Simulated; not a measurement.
Kinetic energies: the exact non-interacting value of the Kohn-Sham orbitals and orbital-free approximations, as 100 (|E| - |E exact|)/|E exact|, negative where the magnitude is too small. Species: Ge4+ [Ar] 3d10; Cs27+ [Ar] 3d10; Sr [Kr] 5s2. Method: non-relativistic Kohn-Sham, exchange-only LDA, spin-polarised, spherical densities, point nucleus; computed with a radial shooting solver on a logarithmic mesh with Libxc functionals. Every spin shell is full or empty, so the densities are truly spherical. Functionals are evaluated on that one density, not self-consistently.

exact (hartree): Ge4+ 2067.30; Cs27+ 7187.26; Sr 3126.00
Thomas-Fermi: Ge4+ -6.19; Cs27+ -5.21; Sr -5.77
TF + vW: Ge4+ +42.13; Cs27+ +37.40; Sr +39.71
TF + vW/5: Ge4+ +3.47; Cs27+ +3.31; Sr +3.33
LC94: Ge4+ -0.07; Cs27+ +0.25; Sr +0.05
APBEK: Ge4+ +0.02; Cs27+ +0.29; Sr +0.12
Perdew 92: Ge4+ -0.81; Cs27+ -0.46; Sr -0.70
Thakkar: Ge4+ -0.54; Cs27+ -0.38; Sr -0.49
PG1: Ge4+ +18.08; Cs27+ +15.97; Sr +16.80
Ernzerhof: Ge4+ -0.44; Cs27+ -0.11; Sr -0.39

Timing: 3 timed runs behind this took 0.12 to 0.17 s of wall time each, on one thread (processor not recorded).
